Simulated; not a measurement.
Reaction (ligand exchange at the Al–O bond): `C[CH2][Al]([OH])[OH]` + H–F → `C[CH2][Al]([OH])[F]` + H₂O

Calculated with an electronic-structure code (gas phase, PBE0-D4/def2-TZVP geometries, no zero-point term in ΔE). CBS: MP2 limit from def2 TZ/QZ plus the TZ coupled-cluster correction, frozen cores. This one scheme is used for every species. Functionals use def2-TZVPP. Each species was taken in one conformer, which may not be the lowest.

```json
{"level": "revPBE-D4", "ΔE (kcal/mol)": "-12.5", "difference from CCSD(T)/CBS": "0.4"}
{"level": "B97M-V", "ΔE (kcal/mol)": "-13.9", "difference from CCSD(T)/CBS": "-1.0"}
{"level": "CAM-B3LYP-D4", "ΔE (kcal/mol)": "-13.3", "difference from CCSD(T)/CBS": "-0.4"}
{"level": "ωB97X-V", "ΔE (kcal/mol)": "-13.2", "difference from CCSD(T)/CBS": "-0.3"}
{"level": "PBE", "ΔE (kcal/mol)": "-13.1", "difference from CCSD(T)/CBS": "-0.2"}
{"level": "CAM-B3LYP", "ΔE (kcal/mol)": "-13.7", "difference from CCSD(T)/CBS": "-0.8"}
{"level": "LC-ωPBE", "ΔE (kcal/mol)": "-13.3", "difference from CCSD(T)/CBS": "-0.4"}
{"level": "CCSD/def2-SVP", "ΔE (kcal/mol)": "-14.3", "difference from CCSD(T)/CBS": "-1.4"}
{"level": "SCS-MP2/def2-TZVPP", "ΔE (kcal/mol)": "-12.7", "difference from CCSD(T)/CBS": "0.2"}
{"level": "HF/CBS(def2)", "ΔE (kcal/mol)": "-14.5", "difference from CCSD(T)/CBS": "-1.6"}
{"level": "CCSD(T)/CBS", "ΔE (kcal/mol)": "-12.9", "difference from CCSD(T)/CBS": "0"}
```

Largest T1 diagnostic among the species: 0.011.

Leaving LDA and LC-ωPBE aside and taking each functional with its dispersion term where it has one, the values spread over 1.3 kcal/mol, from B97M-V to revPBE-D4. LDA lies +1.2 kcal/mol from PBE without D4. At CCSD(T), def2-SVP lies −1.2 kcal/mol from the extrapolated value and def2-TZVPP +0.3 kcal/mol. In def2-TZVPP, CCSD(T) changes the Hartree–Fock value by +1.6 kcal/mol (the triples alone add +0.3 kcal/mol) and MP2 changes it by +1.9 kcal/mol.

CCSD(T)/CBS has its own doubt, a few kJ/mol and more with outer-core shells, so smaller differences from it don't rank the levels.

Wall-clock times of runs on species here (2 to 12 atoms): revPBE-D4/def2-TZVPP single point (4 runs), 0.15 to 2.2 s each; PBE0-D4/def2-TZVPP single point (4 runs), 0.15 to 3.1 s each; B3LYP-D4/def2-TZVPP single point (4 runs), 0.25 to 4.8 s each; wB97X-V/def2-TZVPP single point (4 runs), 0.4 to 8 s each; PBE0-D4/def2-TZVP relaxation (4 runs), 0.76 to 63 s each; CCSD(T)/def2-TZVPP single point (4 runs), 0.25 s to 2.9 min each. They ran on 2 to 4 threads of Arm Neoverse V1 or Arm Neoverse V2 (where recorded). Some hosts were shared, and the program was a development build.
